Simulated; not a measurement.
Db2+, 103 electrons, occupied as [Rn] 5f14 6d2 7s1 (the NIST ground configuration).

All-electron calculation, scalar-relativistic Kohn-Sham, BLYP, spin-polarised, spherical densities, finite nucleus; open shells are filled with parallel spins first (spin-orbit coupling, left out, can overturn this in heavy ions); Fermi nuclear charge, rms radius 5.96 fm (estimated from 0.836 A^(1/3) + 0.57 fm). Program: a radial shooting solver on a logarithmic mesh with Libxc functionals.

Energy parts (eV):
part                       energy
total                 -1073459.00
kinetic                1351114.86
electron-nucleus      -2796811.04
Hartree                 388680.39
exchange-correlation    -16443.21

Orbitals (lengths in bohr, moments of r in powers of bohr; <r^-3> diverges for s and p1/2; r(90%) holds 90 % of the orbital's charge):
orbital  occ.  eigenvalue (eV)  r(90%)      <r>      <r^2>  <r^-3>
1s up       1        -161657.9  0.0208  0.01105  0.0001756       -
1s down     1        -161657.9  0.0208  0.01105  0.0001756       -
2s up       1        -31919.23  0.0730  0.04635   0.002575       -
2s down     1        -31919.18  0.0730  0.04635   0.002575       -
2p up       3        -25022.96  0.0743  0.04520   0.002515   85380
2p down     3        -25022.91  0.0743  0.04520   0.002515   85380
3s up       1        -8402.197   0.177   0.1202    0.01660       -
3s down     1        -8402.181   0.177   0.1202    0.01660       -
3p up       3        -6541.931   0.192   0.1279    0.01900   21850
3p down     3        -6541.914   0.192   0.1279    0.01900   21850
3d up       5        -5251.300   0.181   0.1173    0.01606    2103
3d down     5        -5251.269   0.181   0.1173    0.01606    2103
4s up       1        -2316.065   0.368   0.2572    0.07468       -
4s down     1        -2316.024   0.368   0.2572    0.07468       -
4p up       3        -1712.153   0.408   0.2835    0.09125    6149
4p down     3        -1712.113   0.408   0.2835    0.09125    6149
4d up       5        -1220.315   0.431   0.2927    0.09842   552.7
4d down     5        -1220.268   0.431   0.2927    0.09842   552.7
4f up       7        -739.3111   0.428   0.2806    0.09105   128.8
4f down     7        -739.2677   0.428   0.2806    0.09105   128.8
5s up       1        -568.1437   0.725   0.5153     0.2969       -
5s down     1        -568.0509   0.725   0.5154     0.2969       -
5p up       3        -371.2859   0.836   0.5893     0.3898    1659
5p down     3        -371.2038   0.836   0.5893     0.3898    1658
5d up       5        -198.4671   0.977   0.6747     0.5164   127.4
5d down     5        -198.3779   0.976   0.6745     0.5161   127.5
6s up       1        -101.2858    1.58    1.111      1.378       -
6s down     1        -100.8093    1.57    1.107      1.368       -
6p up       3         -54.4460    2.03    1.409      2.232   265.8
6p down     3         -53.4959    2.02    1.399      2.201   271.3
5f up       7         -40.8102    1.40   0.8998     0.9672   17.99
5f down     7         -40.5379    1.39   0.8946     0.9537   18.13
7s up       1         -21.3088    3.90    2.737      8.339       -
7s down     0         -19.8299    3.98    2.779      8.616       -
6d up       2         -19.2110    3.26    2.165      5.388   9.543
6d down     0         -17.7164    3.30    2.173      5.461   9.721
7p up       0         -13.0937    5.19    3.627      14.68   35.62

The highest occupied level is 6d up at -19.211 eV. The configuration is held as typed, so some empty levels lie below it. The spin density at the nucleus is 791.8 e/bohr^3 (1s 2.2, 2s -1.6, 3s 1.2, 4s 1.3, 5s 1.1, 6s -50.1, 7s 837.8). Summed over all electrons, <r^2> = 59.99 bohr^2, which gives a Langevin (diamagnetic) susceptibility term of -47.5 x 10^-6 cm^3/mol. The density falls to 0.001 e/bohr^3 at r = 4.09 bohr. The electron density at the nucleus is 2.138e+07 e/bohr^3 (large components only).

The calculation behind this took 0.37 s of wall time on one thread (processor not recorded).
